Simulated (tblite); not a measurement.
C₆H₁₁NOSi.
Numbering: `[CH:1]#[C:2][C@@H:3]([CH3:4])[N:5]([CH3:6])[C:7](=[O:8])[SiH3:9]` (hydrogens: H10 on C1; H11 on C3; H12, H13, H14 on C4; H15, H16, H17 on C6; H18, H19, H20 on Si9)

Geometry (GFN2-xTB, Å), atoms numbered from 1 in this order:
```xyz
20
C6H11NOSi angstrom
C     -2.9078    0.9665    1.0507
C     -2.0996    0.1972    0.6169
C     -1.0973   -0.6937    0.0581
C     -1.5329   -1.2077   -1.3181
N      0.2028   -0.0266   -0.0022
C      0.2880    1.1782   -0.7865
C      1.2682   -0.6057    0.5920
O      1.1579   -1.6556    1.2153
Si     3.0158    0.1829    0.4897
H     -3.6287    1.6146    1.4521
H     -0.9552   -1.5439    0.7390
H     -0.7507   -1.8341   -1.7408
H     -1.7351   -0.3811   -1.9957
H     -2.4392   -1.7989   -1.2164
H      0.4866    0.9583   -1.8406
H      1.0810    1.8215   -0.4094
H     -0.6585    1.7154   -0.7100
H      3.0040    1.4692    1.1936
H      3.9332   -0.7565    1.1172
H      3.3623    0.4106   -0.9176
```

All values are computed: GFN2-xTB (tblite) harmonic vibrations without scaling, gas phase. Against measured fundamentals such values can be off by several per cent, at times by over 20. Modes of hydrogen on silicon can be 10 to 20 % off. One conformer, not necessarily the lowest.

Harmonic wavenumbers (cm⁻¹): 43.0, 68.2, 105.5, 132.8, 136.3, 160.1, 184.5, 207.1, 239.3, 288.2, 330.9, 378.3, 409.5, 435.6, 491.6, 514.3, 567.7, 611.3, 655.2, 669.9, 730.6, 776.5, 783.7, 785.6, 831.7, 929.4, 1023.1, 1071.4, 1091.3, 1101.6, 1108.8, 1231.6, 1262.8, 1273.5, 1377.4, 1397.5, 1419.0, 1469.7, 1479.4, 1488.5, 1496.0, 1648.1, 2231.4, 2236.4, 2283.2, 2344.0, 2906.0, 2934.8, 2999.6, 3022.0, 3037.5, 3039.6, 3050.9, 3393.7.

A = 2431, B = 789.5, C = 754.3 MHz; mass 141.061 u (most abundant isotopes); point group C1, symmetry number 1.

Task: What is the zero-point energy?

Result: ½Σν̃ = 32943 cm⁻¹ = 94.19 kcal/mol.

Task: Entropy at 273.15 K, 1 bar (ideal gas, RRHO, classical rotation)?

Result: Translation 40.33, rotation 29.52, vibration 34.26: S = 104.1 cal/(mol K).

Task: And Cp and H(273.15 K) − H(0)?

Result: Cp = 43.05 cal/(mol K), of which vibrations give 35.10 (their classical limit is 54 R = 107.3); H(273.15 K) − H(0) = 7.18 kcal/mol without the zero-point energy, 5.01 from vibrations.

Task: What must be added to the electronic energy to get the Gibbs energy at 273.15 K and 1 bar?

Result: ZPE + [H(273.15 K) − H(0)] − T·S = 94.19 + 7.18 − 28.44 = 72.93 kcal/mol.

Task: How do the functions run with temperature in this model?

Result: 
```json
{"T (K)": "100", "S (cal/(mol K))": "72.6", "Cp (cal/(mol K))": "22.3", "H − H(0) (kcal/mol)": "1.45", "G − H(0) (kcal/mol)": "-5.81", "ln q(vib)": "2.10"}
{"T (K)": "200", "S (cal/(mol K))": "92.0", "Cp (cal/(mol K))": "34.8", "H − H(0) (kcal/mol)": "4.32", "G − H(0) (kcal/mol)": "-14.08", "ln q(vib)": "5.52"}
{"T (K)": "300", "S (cal/(mol K))": "108.3", "Cp (cal/(mol K))": "45.9", "H − H(0) (kcal/mol)": "8.37", "G − H(0) (kcal/mol)": "-24.11", "ln q(vib)": "8.92"}
{"T (K)": "500", "S (cal/(mol K))": "136.1", "Cp (cal/(mol K))": "63.7", "H − H(0) (kcal/mol)": "19.43", "G − H(0) (kcal/mol)": "-48.64", "ln q(vib)": "15.38"}
{"T (K)": "800", "S (cal/(mol K))": "170.2", "Cp (cal/(mol K))": "81.0", "H − H(0) (kcal/mol)": "41.35", "G − H(0) (kcal/mol)": "-94.78", "ln q(vib)": "24.17"}
{"T (K)": "1000", "S (cal/(mol K))": "189.1", "Cp (cal/(mol K))": "88.6", "H − H(0) (kcal/mol)": "58.34", "G − H(0) (kcal/mol)": "-130.75", "ln q(vib)": "29.45"}
```

q(vib) and H(0) count from the zero-point level.

Task: Blend soft modes into free rotors: weight 1/[1 + (100 cm⁻¹/ν̃)⁴] for the oscillator and the rest for a rotor with moment μB/(μ + B), μ = h/(8π²ν), B = 10⁻⁴⁴ kg m². What vibrational entropy results?

Result: 31.94 cal/(mol K) in place of 34.26, which changes −T·S at 273.15 K by +0.63 kcal/mol.

Hindered rotation and anharmonicity are outside this model. Other conformers, if any are populated, would add a mixing term that is left out. The structure is chiral; the term R ln 2 for an equal mix with its mirror image is left out.

On an Arm Neoverse N1 with one thread, no GPU, shared host with 64 logical CPUs at a one-minute load of 62, this took 1.4 s. The figure is for the frequency step alone.
